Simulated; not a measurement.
Values are calculated unless marked as measured or tabulated.
A nucleus of charge 101.8 with 101 electrons, 101 electrons, occupied as [Rn] 5f13 7s2. Code: a radial shooting solver on a logarithmic mesh with Libxc functionals. Model: scalar-relativistic Kohn-Sham, r2SCAN, spin-polarised, spherical densities, finite nucleus; open shells are filled with parallel spins first (spin-orbit coupling, left out, can overturn this in heavy ions); meta-GGA in the generalised Kohn-Sham scheme; Fermi nuclear charge, rms radius 5.89 fm (estimated from 0.836 A^(1/3) + 0.57 fm).

Radial electron density D(r) = 4 pi r^2 rho(r):

```
   r/bohr * D(r) (the largest magnitude, 207, reaches the edge; | marks zero)
0.0006764 |     *
0.0007874 |       *
0.0009241 |        *
 0.001084 |          *
 0.001273 |            *
 0.001493 |               *
 0.001752 |                  *
  0.00204 |                     *
 0.002394 |                        *
  0.00281 |                           *
 0.003297 |                               *
 0.003869 |                                  *
  0.00454 |                                    *
 0.005286 |                                      *
 0.006203 |                                       *
 0.007279 |                                        *
 0.008542 |                                       *
  0.01002 |                                     *
  0.01176 |                                   *
  0.01369 |                                  *
  0.01607 |                                  *
  0.01886 |                                     *
  0.02213 |                                         *
  0.02597 |                                               *
  0.03024 |                                                    *
  0.03548 |                                                      *
  0.04164 |                                                     *
  0.04886 |                                                *
  0.05734 |                                            *
  0.06729 |                                           *
  0.07834 |                                              *
  0.09193 |                                                   *
   0.1079 |                                                     *
   0.1266 |                                                *
   0.1486 |                                       *
   0.1743 |                                  *
    0.203 |                                    *
   0.2382 |                                       *
   0.2795 |                                      *
    0.328 |                             *
   0.3849 |                   *
   0.4481 |              *
   0.5258 |              *
   0.6171 |             *
   0.7242 |            *
   0.8498 |         *
   0.9973 |      *
    1.161 |    *
    1.362 |   *
    1.599 | *
    1.876 |*
    2.202 |*
    2.584 *
    3.008 *
     3.53 *
    4.142 *
    4.861 *
    5.705 *
    6.694 *
    7.793 *
    9.145 *
```

D(r) has 5 maxima, at r = 0.00688, 0.0363, 0.104, 0.248, 0.565 bohr, and minima at 0.0146, 0.0641, 0.179, 0.501 bohr, inside which lie 1.81, 10.66, 30.19, 63.32 electrons.

Run time: the calculation behind this took 0.36 s of wall time on one thread (processor not recorded).
